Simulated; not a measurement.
Results of a calculation; reference values are marked as such.
Sg2+, configuration [Rn] 5f14 6d3 7s1.

Code: a radial shooting solver on a logarithmic mesh with Libxc functionals. Model: scalar-relativistic Kohn-Sham, PBE, spin-polarised, spherical densities, finite nucleus; open shells are filled with parallel spins first (spin-orbit coupling, left out, can overturn this in heavy ions); Fermi nuclear charge, rms radius 5.97 fm (estimated from 0.836 A^(1/3) + 0.57 fm); hard spherical wall at 15 bohr.

Energy parts (eV):
total: -1100797.22
kinetic: 1394538.77
electron-nucleus: -2876069.70
Hartree: 397434.22
exchange-correlation: -16700.52

Orbitals (lengths in bohr, moments of r in powers of bohr; <r^-3> diverges for s and p1/2):
| orbital | occ. | eigenvalue (eV) | <1/r> | <r^4> | <r^-3> | <r> |
|---|---|---|---|---|---|---|
| 1s up | 1 | -165718.7 | 163.2 | 8.798e-08 | - | 0.01087 |
| 1s down | 1 | -165718.7 | 163.2 | 8.798e-08 | - | 0.01087 |
| 2s up | 1 | -32862.79 | 38.56 | 0.00001112 | - | 0.04558 |
| 2s down | 1 | -32862.71 | 38.56 | 0.00001112 | - | 0.04558 |
| 2p up | 3 | -25620.45 | 29.09 | 0.00001216 | 89220 | 0.04466 |
| 2p down | 3 | -25620.38 | 29.09 | 0.00001216 | 89220 | 0.04466 |
| 3s up | 1 | -8676.278 | 13.93 | 0.0003926 | - | 0.1184 |
| 3s down | 1 | -8676.254 | 13.93 | 0.0003926 | - | 0.1184 |
| 3p up | 3 | -6726.019 | 11.35 | 0.0005380 | 22920 | 0.1263 |
| 3p down | 3 | -6725.995 | 11.35 | 0.0005379 | 22920 | 0.1263 |
| 3d up | 5 | -5397.840 | 10.31 | 0.0004271 | 2179 | 0.1159 |
| 3d down | 5 | -5397.791 | 10.31 | 0.0004271 | 2179 | 0.1159 |
| 4s up | 1 | -2406.346 | 6.108 | 0.007439 | - | 0.2530 |
| 4s down | 1 | -2406.283 | 6.108 | 0.007439 | - | 0.2530 |
| 4p up | 3 | -1773.512 | 5.115 | 0.01138 | 6482 | 0.2796 |
| 4p down | 3 | -1773.453 | 5.115 | 0.01138 | 6482 | 0.2796 |
| 4d up | 5 | -1267.332 | 4.596 | 0.01387 | 576.2 | 0.2886 |
| 4d down | 5 | -1267.262 | 4.597 | 0.01387 | 576.2 | 0.2886 |
| 4f up | 7 | -775.8729 | 4.250 | 0.01323 | 134.5 | 0.2762 |
| 4f down | 7 | -775.8078 | 4.250 | 0.01322 | 134.5 | 0.2762 |
| 5s up | 1 | -596.8657 | 2.864 | 0.1138 | - | 0.5059 |
| 5s down | 1 | -596.7200 | 2.864 | 0.1138 | - | 0.5059 |
| 5p up | 3 | -390.1303 | 2.389 | 0.2006 | 1761 | 0.5794 |
| 5p down | 3 | -390.0058 | 2.389 | 0.2006 | 1760 | 0.5794 |
| 5d up | 5 | -211.3694 | 2.022 | 0.3663 | 134.5 | 0.6617 |
| 5d down | 5 | -211.2404 | 2.023 | 0.3651 | 134.5 | 0.6615 |
| 6s up | 1 | -108.9100 | 1.242 | 2.435 | - | 1.082 |
| 6s down | 1 | -108.1310 | 1.249 | 2.372 | - | 1.077 |
| 6p up | 3 | -58.8916 | 0.9486 | 6.546 | 291.3 | 1.369 |
| 6p down | 3 | -57.2737 | 0.9609 | 6.251 | 301.1 | 1.354 |
| 5f up | 7 | -47.9230 | 1.518 | 1.463 | 19.68 | 0.8641 |
| 5f down | 7 | -47.5168 | 1.527 | 1.385 | 19.88 | 0.8572 |
| 7s up | 1 | -22.7227 | 0.4794 | 85.86 | - | 2.633 |
| 6d up | 3 | -21.1472 | 0.6160 | 38.37 | 11.06 | 2.053 |
| 7s down | 0 | -19.9997 | 0.4748 | 89.20 | - | 2.652 |
| 6d down | 0 | -18.5342 | 0.6237 | 38.25 | 11.59 | 2.040 |
| 7p up | 0 | -13.7809 | 0.3554 | 277.4 | 38.96 | 3.521 |

The highest occupied level is 6d up at -21.147 eV. The pressure on the wall is 3.22e-10 GPa.

Run time: the calculation behind this needed 0.39 s of wall time on one thread (processor not recorded).
